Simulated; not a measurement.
Saddle point of CH$_{8}$NOSi, doublet (SiNH₅ ([NH2][SiH3]) + CH₃O ([CH3][O]) → SiNH₄ ([NH2][SiH2]) + CH₄O ([CH3][OH]); bonds formed: H1–O4; bonds broken: H1–Si2), PBE0-D4/def2-TZVP structure:

H1  (-0.132, 0.147, 1.126)
Si2  (1.329, 0.484, 0.734)
N3  (1.782, -0.091, -0.817)
O4  (-1.548, -0.528, 1.061)
C5  (-2.002, -0.310, -0.218)
H6  (2.209, -0.147, 1.751)
H7  (1.470, 1.965, 0.729)
H8  (1.908, -1.076, -0.986)
H9  (1.489, 0.391, -1.651)
H10  (-2.959, -0.850, -0.295)
H11  (-1.342, -0.734, -0.990)
H12  (-2.203, 0.747, -0.444)
(Å)

Energies are electronic, without zero-point energy. Barriers and step energies count from the start structure reached by relaxing down the imaginary mode; all methods use the PBE0-D4 structures, on which another method's saddle can fall below an end. Program: an electronic-structure code. Basis: def2-TZVPP, with def2-QZVPP for the basis limit. Cores are frozen in the correlated methods; orbitals are unrestricted. B3LYP uses VWN-RPA correlation. Extrapolation: Hartree–Fock as exp(−7.88 √X), correlation as X^−2.97.

```json
{"method": "SPW92", "barrier (eV)": "-0.211", "step energy (eV)": "-1.044"}
{"method": "PBE-D4", "barrier (eV)": "0.002", "step energy (eV)": "-0.825"}
{"method": "BLYP-D4", "barrier (eV)": "0.055", "step energy (eV)": "-0.707"}
{"method": "r2SCAN-D4", "barrier (eV)": "0.127", "step energy (eV)": "-0.724"}
{"method": "B97M-V", "barrier (eV)": "0.206", "step energy (eV)": "-0.631"}
{"method": "PBE0-D4", "barrier (eV)": "0.196", "step energy (eV)": "-0.770"}
{"method": "B3LYP-D4", "barrier (eV)": "?", "step energy (eV)": "-0.695"}
{"method": "r2SCAN0-D4", "barrier (eV)": "0.273", "step energy (eV)": "-0.676"}
{"method": "BHLYP-D4", "barrier (eV)": "?", "step energy (eV)": "-0.535"}
{"method": "CAM-B3LYP-D4", "barrier (eV)": "0.266", "step energy (eV)": "-0.701"}
{"method": "wB97X-V", "barrier (eV)": "0.309", "step energy (eV)": "-0.649"}
{"method": "wB97M-V", "barrier (eV)": "0.311", "step energy (eV)": "-0.691"}
{"method": "B2PLYP", "barrier (eV)": "?", "step energy (eV)": "-0.757"}
{"method": "PBE-QIDH", "barrier (eV)": "0.335", "step energy (eV)": "-0.802"}
{"method": "RPA on PBE", "barrier (eV)": "0.306", "step energy (eV)": "-0.785"}
{"method": "HF", "barrier (eV)": "0.740", "step energy (eV)": "-0.113"}
{"method": "MP2", "barrier (eV)": "0.387", "step energy (eV)": "-1.070"}
{"method": "CCSD", "barrier (eV)": "0.400", "step energy (eV)": "-0.709"}
{"method": "CCSD(T)", "barrier (eV)": "0.343", "step energy (eV)": "-0.773"}
```

(1) Fill in the withheld barriers. (Judge from chemistry; the value comes from the calculation.)

No T1 diagnostic of these runs exceeds 0.021. ⟨S²⟩ of the unrestricted Hartree–Fock references: 0.76 to 0.77 (a pure state has 0.75).

Answers

(1) Computed: B2PLYP 0.279; B3LYP-D4 0.190; BHLYP-D4 0.393 eV. Each is the energy of the saddle less that of the start structure, by the same method.

For comparison, the barrier by CCSD(T) at an estimated basis limit (MP2 extrapolated from triple and quadruple zeta, plus CCSD(T) − MP2 in triple zeta) is 0.315 eV.

Radical steps of this kind take place in plasma deposition and etching.

Labels in which every atom is bracketed show which atoms are joined, not bond orders.

For scale, one of the runs: CCSD(T)/def2-TZVPP, 247 basis functions, launched by `dft run in.yaml --threads 8 --pin off --events-out ev --progress --plain --max-ram 19148MiB`. Time: 3.5 min of wall clock on 8 CPU threads of an AMD EPYC 7B13; the host was shared. Peak host memory: 14 GiB.
